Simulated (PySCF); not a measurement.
Molfile (atoms numbered from 1):
```
C4H9NO2SSi
     RDKit          3D

 18 18  0  0  0  0  0  0  0  0999 V2000
   -3.1314   -1.1683   -0.7425 O   0  0  0  0  0  0  0  0  0  0  0  0
   -2.2740   -0.3410    0.1001 S   0  0  0  0  0  6  0  0  0  0  0  0
   -2.7182    0.0655    1.4266 O   0  0  0  0  0  0  0  0  0  0  0  0
   -1.7318    1.0659   -0.8373 C   0  0  0  0  0  0  0  0  0  0  0  0
   -0.4964    0.8955   -1.3018 C   0  0  0  0  0  0  0  0  0  0  0  0
    0.1968   -0.4092   -0.9703 C   0  0  1  0  0  0  0  0  0  0  0  0
    1.5970   -0.2195   -0.6837 N   0  0  0  0  0  0  0  0  0  0  0  0
    2.2384    0.9280    0.4643 Si  0  0  0  0  0  4  0  0  0  0  0  0
   -0.6164   -1.0609    0.1645 C   0  0  0  0  0  0  0  0  0  0  0  0
   -2.4181    1.8972   -1.0052 H   0  0  0  0  0  0  0  0  0  0  0  0
    0.0217    1.6193   -1.9370 H   0  0  0  0  0  0  0  0  0  0  0  0
    0.1120   -1.0408   -1.8735 H   0  0  0  0  0  0  0  0  0  0  0  0
    2.1645   -1.0369   -0.8741 H   0  0  0  0  0  0  0  0  0  0  0  0
    1.8970    2.3204    0.0483 H   0  0  0  0  0  0  0  0  0  0  0  0
    3.7144    0.7206    0.4530 H   0  0  0  0  0  0  0  0  0  0  0  0
    1.7291    0.7458    1.8633 H   0  0  0  0  0  0  0  0  0  0  0  0
   -0.7268   -2.1500    0.0856 H   0  0  0  0  0  0  0  0  0  0  0  0
   -0.2063   -0.7889    1.1468 H   0  0  0  0  0  0  0  0  0  0  0  0
  1  2  2  0
  2  3  2  0
  2  4  1  0
  4  5  2  0
  5  6  1  0
  6  7  1  0
  7  8  1  0
  6  9  1  0
  9  2  1  0
  4 10  1  0
  5 11  1  0
  6 12  1  6
  7 13  1  0
  8 14  1  0
  8 15  1  0
  8 16  1  0
  9 17  1  0
  9 18  1  0
M  END
```

Geometry: PBE0-D3(BJ)/def2-SVP; GIAO shifts from PySCF 2.14.0 with density-fitted response routines, gas phase, non-relativistic, averaged over equivalent atoms.

At CAM-B3LYP/pcSseg-1 (212 basis functions, 68 s wall time on 1 thread of an x86-64 server CPU, shared host):
```
      atoms  δ (ppm)
         O3    257.9
         O1    244.7
         S2    347.3
         C5    151.7
         C4    149.9
         C9     63.8
         C6     54.2
         N7     27.8
        Si8    -64.0
        H10     6.66
        H11     6.55
H14/H15/H16     4.43
        H12     4.18
        H17     3.08
        H18     2.92
        H13     0.60
```

Chemical shifts δ = σref − σ; 17O (338.55 ppm) vs H2O; 33S (487.21 ppm) against CS2; TMS for 13C (182.45 ppm) and 29Si (343.41 ppm) and 1H (31.33 ppm); NH3 for 15N (267.29 ppm), all at this level.

**Question.** What do these become at PBE0/pcSseg-1?

**Answer.** 
| atoms | δ at PBE0/pcSseg-1 | change |
| --- | --- | --- |
| O3 | 259.9 | +2.0 |
| O1 | 245.3 | +0.6 |
| S2 | 337.4 | -9.9 |
| C5 | 147.6 | -4.1 |
| C4 | 146.7 | -3.2 |
| C9 | 61.4 | -2.4 |
| C6 | 55.1 | +0.9 |
| N7 | 26.4 | -1.4 |
| Si8 | -61.2 | +2.8 |
| H10 | 6.73 | +0.07 |
| H11 | 6.56 | +0.01 |
| H14/H15/H16 | 4.54 | +0.11 |
| H12 | 4.31 | +0.13 |
| H17 | 3.08 | +0.00 |
| H18 | 2.95 | +0.03 |
| H13 | 0.64 | +0.04 |

δ = σ(ref) − σ, references computed at the same level: 17O (σref 334.56) vs H2O; 33S (σref 495.66) vs CS2; TMS for 13C (σref 184.41), 29Si (σref 351.99), 1H (σref 31.27); NH3 for 15N (σref 265.67).

The largest change is at S2 (sulfone sulfur). Cost: 212 basis functions, 59 s wall time on 1 thread of an x86-64 server CPU, shared host. The order of the carbon signals is the same at both levels.

Unscaled 17O shifts of doubly bonded oxygen tend to come out too high, by tens of ppm or more. Experimental scales use liquid or dissolved standards, which lie at an offset from isolated NH3 (liquid NH3: subtract about 20 ppm) and H2O (liquid H2O: subtract about 36 ppm).
